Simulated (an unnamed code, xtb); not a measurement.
Molecule: CH$_{3}$AlBr$_{2}$, net charge 0, singlet state. SMILES: [CH3][Al]([Br])[Br]

Atoms: C1, Al2, Br3, Br4, H5, H6, H7. Bonds: C1-Al2, C1-H5, C1-H6, C1-H7, Al2-Br3, Al2-Br4.

Optimised bond lengths (Å) and angles (degrees) at several levels: GFN-FF with xtb; GFN2-xTB with xtb; HF/def2-TZVP with the unnamed code; SVWN5/def2-TZVP with the unnamed code; r2SCAN/def2-TZVP with the unnamed code; B3LYP-D3(BJ)/def2-TZVP with the unnamed code; PBE0/def2-TZVP with the unnamed code.

```json
[
 {"coordinate": "C1-Al2", "GFN-FF": "1.945", "GFN2-xTB": "1.974", "HF/def2-TZVP": "1.939", "SVWN5/def2-TZVP": "1.917", "r2SCAN/def2-TZVP": "[?]", "B3LYP-D3(BJ)/def2-TZVP": "1.934", "PBE0/def2-TZVP": "1.932"},
 {"coordinate": "C1-H5", "GFN-FF": "1.086", "GFN2-xTB": "1.095", "HF/def2-TZVP": "1.086", "SVWN5/def2-TZVP": "1.102", "r2SCAN/def2-TZVP": "1.094", "B3LYP-D3(BJ)/def2-TZVP": "1.093", "PBE0/def2-TZVP": "1.094"},
 {"coordinate": "C1-H7", "GFN-FF": "1.086", "GFN2-xTB": "1.094", "HF/def2-TZVP": "1.084", "SVWN5/def2-TZVP": "1.100", "r2SCAN/def2-TZVP": "1.091", "B3LYP-D3(BJ)/def2-TZVP": "1.090", "PBE0/def2-TZVP": "1.091"},
 {"coordinate": "Al2-Br3", "GFN-FF": "2.314", "GFN2-xTB": "2.262", "HF/def2-TZVP": "2.259", "SVWN5/def2-TZVP": "2.239", "r2SCAN/def2-TZVP": "[?]", "B3LYP-D3(BJ)/def2-TZVP": "2.260", "PBE0/def2-TZVP": "2.252"},
 {"coordinate": "Al2-Br4", "GFN-FF": "2.314", "GFN2-xTB": "2.260", "HF/def2-TZVP": "2.258", "SVWN5/def2-TZVP": "2.238", "r2SCAN/def2-TZVP": "[?]", "B3LYP-D3(BJ)/def2-TZVP": "2.259", "PBE0/def2-TZVP": "2.252"},
 {"coordinate": "Al2-C1-H5", "GFN-FF": "110.4", "GFN2-xTB": "112.0", "HF/def2-TZVP": "110.5", "SVWN5/def2-TZVP": "110.2", "r2SCAN/def2-TZVP": "110.5", "B3LYP-D3(BJ)/def2-TZVP": "110.3", "PBE0/def2-TZVP": "110.3"},
 {"coordinate": "Al2-C1-H6", "GFN-FF": "110.5", "GFN2-xTB": "111.9", "HF/def2-TZVP": "110.3", "SVWN5/def2-TZVP": "110.1", "r2SCAN/def2-TZVP": "110.3", "B3LYP-D3(BJ)/def2-TZVP": "110.2", "PBE0/def2-TZVP": "110.2"}
]
```

Question: What belongs in the gaps?

Answer: 
- C1-Al2, r2SCAN/def2-TZVP: 1.930
- Al2-Br3, r2SCAN/def2-TZVP: 2.253
- Al2-Br4, r2SCAN/def2-TZVP: 2.252
